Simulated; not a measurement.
## Molecular dynamics of BF3

Input:

```yaml
crystal:
  periodic: [false, false, false]
  atoms:
    - { symbol: B, position_ang: [0.0, 0.0, 2.0e-06] }
    - { symbol: F, position_ang: [0.0, 0.0, 1.323248] }
    - { symbol: F, position_ang: [1.145966, 0.0, -0.661625] }
    - { symbol: F, position_ang: [-1.145966, 0.0, -0.661625] }
basis:
  gaussian: { orbitals: def2-SVP }
hamiltonian:
  xc: pbe
md:
  timestep: 12.0
  n_steps: 40
  ensemble: nve
  temperature: 500.0
  initial_velocities: maxwell_boltzmann
  seed: 805070
```

Run as:

```bash
$ dft run input.yaml --threads 1 --pin off --max-ram 2048MiB --backend cpu --events-out ev --progress --plain --runs-dir out
```

It starts from a relaxed structure.

Output, in part (warnings, one step line in 2, the closing report, with atoms numbered from 0):

```
WARN: mean field -8793.55776051 eV, -323.1572872113 hartree, gradient 1.1e-6 eV, S^2 0.000000; 1 other end points of the search recorded, 0 dependent functions left out; starts or descents were cut at the limit of passes or no minimum was shown, so a lower state may exist
WARN: mean field -8793.48138711 eV, -323.1544805405 hartree, gradient 1.7e-10 eV, S^2 0.000000; 0 other end points of the search recorded, 0 dependent functions left out; starts or descents were cut at the limit of passes or no minimum was shown, so a lower state may exist
md step     0: t =     0.00 fs  T =   500.0 K  F+E_penalty+E_count = -8816.18401868 eV  E_kin = 0.129260 eV  conserved = -8816.05475868 eV  (22 SCF iters)
md step     2: t =    24.00 fs  T = 214395.3 K  F+E_penalty+E_count = -8806.91124536 eV  E_kin = 55.425477 eV  conserved = -8751.48576817 eV  (31 SCF iters)
md step     4: t =    48.00 fs  T = 943774.0 K  F+E_penalty+E_count = -8793.87546335 eV  E_kin = 243.984450 eV  conserved = -8549.89101324 eV  (3362 SCF iters)
md step     6: t =    72.00 fs  T = 942498.3 K  F+E_penalty+E_count = -8793.55776051 eV  E_kin = 243.654656 eV  conserved = -8549.90310447 eV  (1205 SCF iters)
md step     8: t =    96.00 fs  T = 942190.3 K  F+E_penalty+E_count = -8793.48138711 eV  E_kin = 243.575047 eV  conserved = -8549.90634027 eV  (709 SCF iters)
md step    10: t =   120.00 fs  T = 942146.6 K  F+E_penalty+E_count = -8793.47115504 eV  E_kin = 243.563745 eV  conserved = -8549.90741035 eV  (1235 SCF iters)
md step    12: t =   144.00 fs  T = 942146.4 K  F+E_penalty+E_count = -8793.47121338 eV  E_kin = 243.563683 eV  conserved = -8549.90753062 eV  (993 SCF iters)
md step    14: t =   168.00 fs  T = 942151.6 K  F+E_penalty+E_count = -8793.47256469 eV  E_kin = 243.565018 eV  conserved = -8549.90754682 eV  (956 SCF iters)
md step    16: t =   192.00 fs  T = 942157.7 K  F+E_penalty+E_count = -8793.47416201 eV  E_kin = 243.566610 eV  conserved = -8549.90755206 eV  (882 SCF iters)
md step    18: t =   216.00 fs  T = 942163.7 K  F+E_penalty+E_count = -8793.47572395 eV  E_kin = 243.568170 eV  conserved = -8549.90755376 eV  (689 SCF iters)
md step    20: t =   240.00 fs  T = 942169.3 K  F+E_penalty+E_count = -8793.47715777 eV  E_kin = 243.569604 eV  conserved = -8549.90755411 eV  (787 SCF iters)
md step    22: t =   264.00 fs  T = 942174.3 K  F+E_penalty+E_count = -8793.47844175 eV  E_kin = 243.570888 eV  conserved = -8549.90755396 eV  (840 SCF iters)
md step    24: t =   288.00 fs  T = 942178.7 K  F+E_penalty+E_count = -8793.47958093 eV  E_kin = 243.572027 eV  conserved = -8549.90755364 eV  (935 SCF iters)
md step    26: t =   312.00 fs  T = 942182.6 K  F+E_penalty+E_count = -8793.48058948 eV  E_kin = 243.573036 eV  conserved = -8549.90755329 eV  (913 SCF iters)
md step    28: t =   336.00 fs  T = 942186.0 K  F+E_penalty+E_count = -8793.48148356 eV  E_kin = 243.573931 eV  conserved = -8549.90755297 eV  (591 SCF iters)
md step    30: t =   360.00 fs  T = 942189.1 K  F+E_penalty+E_count = -8793.48227856 eV  E_kin = 243.574726 eV  conserved = -8549.90755268 eV  (692 SCF iters)
md step    32: t =   384.00 fs  T = 942191.9 K  F+E_penalty+E_count = -8793.48298818 eV  E_kin = 243.575436 eV  conserved = -8549.90755243 eV  (520 SCF iters)
md step    34: t =   408.00 fs  T = 942194.3 K  F+E_penalty+E_count = -8793.48362422 eV  E_kin = 243.576072 eV  conserved = -8549.90755222 eV  (484 SCF iters)
md step    36: t =   432.00 fs  T = 942196.5 K  F+E_penalty+E_count = -8793.48419674 eV  E_kin = 243.576645 eV  conserved = -8549.90755204 eV  (410 SCF iters)
md step    38: t =   456.00 fs  T = 942198.5 K  F+E_penalty+E_count = -8793.48471422 eV  E_kin = 243.577162 eV  conserved = -8549.90755189 eV  (335 SCF iters)
md step    40: t =   480.00 fs  T = 942200.3 K  F+E_penalty+E_count = -8793.48518382 eV  E_kin = 243.577632 eV  conserved = -8549.90755176 eV  (1687 SCF iters)
Total energy: -8793.48521657 eV, -323.1546212707 hartree
Atom 0 at  -203.721734     7.902813   103.949235 Å, force     0.000037    -0.000002    -0.000021 eV/Å
Atom 1 at    -3.060331     0.025058   -11.303825 Å, force     0.000741     0.000026    -0.000282 eV/Å
Atom 2 at   139.563624    -3.967456   -43.221496 Å, force     0.000019    -0.000000    -0.000003 eV/Å
Atom 3 at   -20.586606    -0.554264    -4.621294 Å, force    -0.000797    -0.000024     0.000306 eV/Å
Dipole moment:  -105.535954     4.086879    53.709884 e Å
```

All steps were run. The conserved energy changed by up to 67000 meV per atom, so the integration failed: the time step of 12 fs is too long for the fastest motions that this run met, and the later frames carry no physical meaning.

Parted: B1–F2 1.32 → 231.54 Å, B1–F3 1.32 → 373.69 Å, B1–F4 1.32 → 213.07 Å. It ends as B + F + F + F. Pairs count as bonded within 1.25 times the sum of covalent radii (0.12 Å more for H–H).

Last frame:

```xyz
4
Properties=species:S:1:pos:R:3
B -203.722 7.903 103.949
F -3.060 0.025 -11.304
F 139.564 -3.967 -43.221
F -20.587 -0.554 -4.621
```

Time of the run: 10 min on 1 thread of Intel(R) Xeon(R) Platinum 8259CL CPU @ 2.50GHz (Skylake/Cascade Lake), on a shared host, peak memory 0.12 GiB.
